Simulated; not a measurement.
MgMe(CCH) (C3H4Mg), relaxed as a singlet with RKS PBE-D4/def2-TZVP, starting from the GFN2-xTB geometry. Force threshold 0.02 eV/Å.

Start:

Cartesian coordinates in Å:
```
Mg -0.034 0.014 0.003
C 0.030 1.908 -0.912
H 0.597 2.622 -0.315
H -0.969 2.323 -1.053
H 0.502 1.858 -1.894
C -0.024 -1.872 0.875
C -0.045 -2.949 1.417
H -0.058 -3.904 1.878
```

| step | energy (eV) | largest force component (eV/Å) | SCF passes |
| --- | --- | --- | --- |
| 1 | -8612.1740 | 2.363 | 18 |
| 2 | -8612.2121 | 0.241 | 23 |
| 3 | -8612.2142 | 0.044 | 23 |
| 4 | -8612.2146 | 0.002 | 22 |

Force components are those of the run's own axes.

End:

```xyz
8

Mg   -0.004    0.007   -0.005
C     0.032    1.888   -0.905
H     0.598    2.615   -0.302
H    -0.983    2.295   -1.038
H     0.502    1.853   -1.900
C    -0.032   -1.827    0.873
C    -0.049   -2.932    1.406
H    -0.063   -3.899    1.872
```

By distances, no bond broke or formed. The bond that changes most is Mg1–C6, from 2.08 to 2.03 Å (atoms count from 1).

No frequencies were taken in this run, so the end may be a saddle point.

Run time 2.9 s (4 threads of Arm Neoverse V1 on a shared host).
